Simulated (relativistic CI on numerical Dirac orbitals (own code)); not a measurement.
# Line list: Electric-dipole lines, Cf8+

These numbers are calculated, not measured: Dirac-Coulomb-Breit CI, separate exchange-only KLI orbitals for each configuration, a model potential for QED, unscaled Slater integrals (own radial code, finite nucleus).

CI space (outside the closed core [Xe] 4f14 5d10 6p6): 5f4 6s2, 5f3 6s2 6d, 5f5 6s, 5f3 6s2 7s, 5f3 6s2 5g, 5f2 6s2 7s 7p, 5f2 6s2 6d2, 5f 6s2 6d3, 5f 6s2 6d2 7s, 5f 6s2 5g 6d2, 5f2 6s2 6d 7s, 5f 6s2 6d 7s2, 5f 6s2 5g 6d 7s, 5f2 6s2 7s2, 5f 6s2 5g 7s2. Double excitations out of closed p, d and f shells are left out; levels of such configurations are missing from the list, as are those of other unlisted configurations, and high levels can miss mixing partners.

```
λ vac (Å)               Lower                   Upper   A (s⁻¹)        gf  Branching (%)
   322.60    5f4 6s2 5I_5 [2]  5f3 6s2 6d 5H°_4 [153]  5.78e+09  8.12e-01           45.8
   327.92    5f4 6s2 5I_7 [6]  5f3 6s2 6d 5H°_6 [177]  8.58e+09  1.80e+00           70.8
   328.95   5f4 6s2 3M_8 [17]  5f3 6s2 6d 5H°_7 [246]  1.11e+10  2.70e+00           71.3
   329.05    5f4 6s2 5I_8 [9]  5f3 6s2 6d 3I°_7 [189]  1.36e+10  3.31e+00           80.5
   329.81    5f4 6s2 5I_5 [2]  5f3 6s2 6d 5H°_4 [134]  1.16e+10  1.70e+00           71.3
   330.02   5f4 6s2 3M_9 [28]  5f3 6s2 6d 3L°_8 [294]  1.55e+10  4.29e+00           82.2
   330.49    5f4 6s2 5I_6 [3]  5f3 6s2 6d 5H°_5 [154]  1.32e+10  2.38e+00           75.5
   330.66    5f4 6s2 5I_4 [1]  5f3 6s2 6d 5H°_3 [117]  1.07e+10  1.23e+00           83.6
   330.90   5f4 6s2 3M_8 [38]  5f3 6s2 6d 3I°_7 [318]  1.83e+10  4.51e+00           82.9
   331.02   5f4 6s2 3L_8 [26]  5f3 6s2 6d 3K°_7 [286]  1.92e+10  4.74e+00           89.4
   331.53   5f4 6s2 3L_7 [15]  5f3 6s2 6d 3K°_6 [217]  1.28e+10  2.74e+00           75.3
   331.73   5f4 6s2 3K_6 [13]  5f3 6s2 6d 3I°_5 [208]  1.44e+10  2.61e+00           82.1
   334.78   5f4 6s2 3M_8 [17]  5f3 6s2 6d 5H°_7 [218]  8.69e+09  2.19e+00           70.1
   335.64  5f4 6s2 3M_10 [43]  5f3 6s2 6d 3L°_9 [323]  1.72e+10  5.53e+00           80.1
   339.65    5f4 6s2 5I_5 [2]  5f3 6s2 6d 5I°_5 [120]  9.62e+09  1.83e+00           87.0
   339.92    5f4 6s2 5I_7 [6]  5f3 6s2 6d 3K°_7 [143]  5.71e+09  1.48e+00           73.1
   340.51    5f4 6s2 5I_8 [9]  5f3 6s2 6d 3K°_8 [156]  1.01e+10  2.98e+00           93.6
   341.00   5f4 6s2 3L_7 [15]  5f3 6s2 6d 5I°_7 [180]  7.54e+09  1.97e+00           52.2
   341.10    5f4 6s2 5I_6 [3]  5f3 6s2 6d 5I°_6 [131]  1.08e+10  2.45e+00           84.4
   343.92    5f4 6s2 5I_4 [1]  5f3 6s2 6d 5I°_4 [111]  1.28e+10  2.05e+00           94.4
```

Terms are leading LS components. Brackets give the number of a level in order of energy, since labels repeat. The list gives strong lines, with weight on those to low levels, without lines whose two gauges differ by over a factor of 2.5, among the lowest 400 of 4417 levels, so that lines to higher ones, which can be the strongest, are missing. Levels whose partners in the same complex of configurations lie outside the list can be far off, and so can their lines. Rates are taken at the computed energies, electric ones in the length gauge.

At this charge configurations can still be misplaced by up to about 7 % of their energy. Terms inside the open d or f shell come out 10 to 20 % too wide with unscaled integrals. Levels and lines within the n = 5 or 6 shells can be off by up to 10 % or somewhat more, and those that change n by about 2 %, since core polarisation is missing.

LS names give the leading component of a level, which can be under half, so a name can repeat, a term be missing and a line seem to break the LS rules.

The calculation behind this took 4.4 s on one thread of Arm Neoverse V2. The host was shared, so the time is rough.
